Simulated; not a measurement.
Task: Name a neutral molecule of B, C, O and H with size of the dipole moment (PBE/def2-TZVPP) between 0.95 and 1.25 D and HOMO energy (ωB97M-V/def2-TZVPP) between -10.60 and -10.30 eV (PBE0-D4/def2-TZVP geometry).

Result: `B/C=C/CO` (1.22 D, -10.38 eV); `B1CBO1` (1.14 D, -10.45 eV). Other molecules can fit too; these were computed, each in one conformer that needn't be the lowest.

Wall-clock times of runs on species here: PBE0-D4/def2-TZVP vibrational analysis (2 runs), 45 s to 1.9 min each. They ran on 2 to 4 threads of Arm Neoverse V1 (where recorded). Some shared hosts; development build.
